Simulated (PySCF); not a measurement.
Species: C5H6F2O.
Z-matrix (Å and degrees, PBE0-D3(BJ)/def2-SVP geometry), rows numbered from 1:
```
F 
C   1  1.3519
F   2  1.3568  1  107.91
C   2  1.4907  1  111.54  3   120.77
C   4  1.3331  2  123.49  1     5.34
C   5  1.4788  4  122.83  2  -179.37
C   6  1.4721  5  121.40  4    69.49
O   6  1.4070  5  117.24  4     1.50
H   2  1.1062  1  107.71  3  -115.57
H   4  1.0948  2  116.31  1  -174.99
H   5  1.0947  4  120.05  2     0.69
H   6  1.1000  5  115.44  4  -138.54
H   7  1.0978  6  119.75  8  -103.87
H   7  1.0974  6  118.47  8   104.21
```

Level: PBE0/pcSseg-1 and wB97X-D/def2-SVPD in PySCF, non-relativistic, on one gas-phase PBE0-D3(BJ)/def2-SVP geometry that isn't relaxed in the solvent. The solvent is an IEF-PCM continuum (van der Waals radii × 1.2). Specific hydrogen bonds and non-electrostatic terms are outside this model.

Gas phase at PBE0/pcSseg-1: HOMO -7.80 eV, LUMO -0.57 eV, dipole 1.92 D.

What does the continuum do to the energy, the frontier levels and the dipole at PBE0/pcSseg-1 in benzene and acetone?

```json
{"solvent": "benzene", "ε": "2.271", "E(solvent) − E(gas) (kcal/mol)": "-2.56", "polarisation term (kcal/mol)": "-2.71", "distortion of the solute (kcal/mol)": "0.15", "HOMO (eV)": "-7.71", "LUMO (eV)": "-0.47", "dipole (D)": "2.11"}
{"solvent": "acetone", "ε": "20.49", "E(solvent) − E(gas) (kcal/mol)": "-5.34", "polarisation term (kcal/mol)": "-6.02", "distortion of the solute (kcal/mol)": "0.68", "HOMO (eV)": "-7.64", "LUMO (eV)": "-0.39", "dipole (D)": "2.33"}
```

The polarisation term is half the interaction of the solute with the surface charges that it induces; the rest is the cost of distorting the solute's density. The sum is the electrostatic part of solvation alone. From benzene to acetone the lowering changes by a factor 2.08, Onsager's factor (ε − 1)/(2ε + 1) by 2.02 and ε itself by 9.0.

Which radius a makes the point-dipole formula ΔE = −[(ε − 1)/(2ε + 1)]·μ²/a³ give the value in acetone, with the gas-phase dipole?

μ = 0.755 au and |ΔE| = 0.00851 Eh give a = 1.66 Å; the farthest nucleus lies 3.39 Å from the centroid of the nuclei, so such a sphere wouldn't even hold the nuclei. The formula assumes a rigid point dipole at the centre of a sphere.

Which Mulliken charges (PBE0/pcSseg-1) respond most in acetone (means over atoms taken as equivalent)?

```tsv
atoms	environment	gas (e)	solvent (e)	change
O8	epoxide oxygen	-0.407	-0.445	-0.038
H9	methine hydrogen	+0.102	+0.128	+0.026
H12	methine hydrogen	+0.137	+0.156	+0.019
H13	methylene hydrogen	+0.132	+0.150	+0.018
F3	fluorine of a CF2 group	-0.303	-0.319	-0.016
C4	alkene CH carbon	-0.279	-0.292	-0.013
F1	fluorine of a CF2 group	-0.299	-0.310	-0.011
H11	vinylic hydrogen	+0.127	+0.137	+0.010
```

Which Mayer bond orders change most in acetone?

```json
{"bond": "C2–F3", "length (Å)": "1.357", "gas": "0.952", "solvent": "0.937", "change": "-0.015"}
{"bond": "C7–O8", "length (Å)": "1.407", "gas": "0.931", "solvent": "0.917", "change": "-0.014"}
{"bond": "C4–C5", "length (Å)": "1.333", "gas": "1.848", "solvent": "1.835", "change": "-0.013"}
{"bond": "O8–C6", "length (Å)": "1.407", "gas": "0.927", "solvent": "0.915", "change": "-0.012"}
{"bond": "F1–C2", "length (Å)": "1.352", "gas": "0.966", "solvent": "0.957", "change": "-0.009"}
{"bond": "C5–C6", "length (Å)": "1.479", "gas": "1.052", "solvent": "1.061", "change": "+0.009"}
{"bond": "C2–C4", "length (Å)": "1.491", "gas": "1.017", "solvent": "1.025", "change": "+0.008"}
{"bond": "C6–C7", "length (Å)": "1.472", "gas": "0.996", "solvent": "0.990", "change": "-0.006"}
```

Gas phase at wB97X-D/def2-SVPD: HOMO -9.71 eV, LUMO 1.13 eV, dipole 1.96 D.

What does the continuum do to the energy, the frontier levels and the dipole at wB97X-D/def2-SVPD in benzene and acetone?

| solvent | ε | E(solvent) − E(gas) (kcal/mol) | polarisation term (kcal/mol) | distortion of the solute (kcal/mol) | HOMO (eV) | LUMO (eV) | dipole (D) |
| --- | --- | --- | --- | --- | --- | --- | --- |
| benzene | 2.271 | -2.63 | -2.81 | 0.18 | -9.61 | 1.23 | 2.17 |
| acetone | 20.49 | -5.54 | -6.39 | 0.85 | -9.55 | 1.31 | 2.41 |

How does the static polarisability (wB97X-D/def2-SVPD, frozen core, with the continuum's full static response) change?

```
 medium  isotropic (au)  principal values (au)  ⟨r²⟩ of the electrons (bohr²)
    gas            64.6       52.5, 59.4, 82.0                         1227.3
benzene            72.5       59.1, 67.3, 91.0                         1227.2
acetone            83.0      69.4, 78.5, 101.2                         1227.0
```

The isotropic value in acetone is 1.28 times the gas-phase one; no cavity-field correction is applied. ⟨r²⟩ is taken about the centre of nuclear charge.

wB97X-D is run here without its empirical dispersion term; that term would change no orbital, density or response property at a fixed geometry.

Wall-clock times with 14 atoms in the input: PBE0/pcSseg-1 NMR shielding (3 runs), 16 to 34 s each; TDDFT wB97X-D/def2-SVPD (3 runs), 55 s to 2.4 min each. They ran on one thread (processor not recorded). This isn't a like-for-like benchmark.
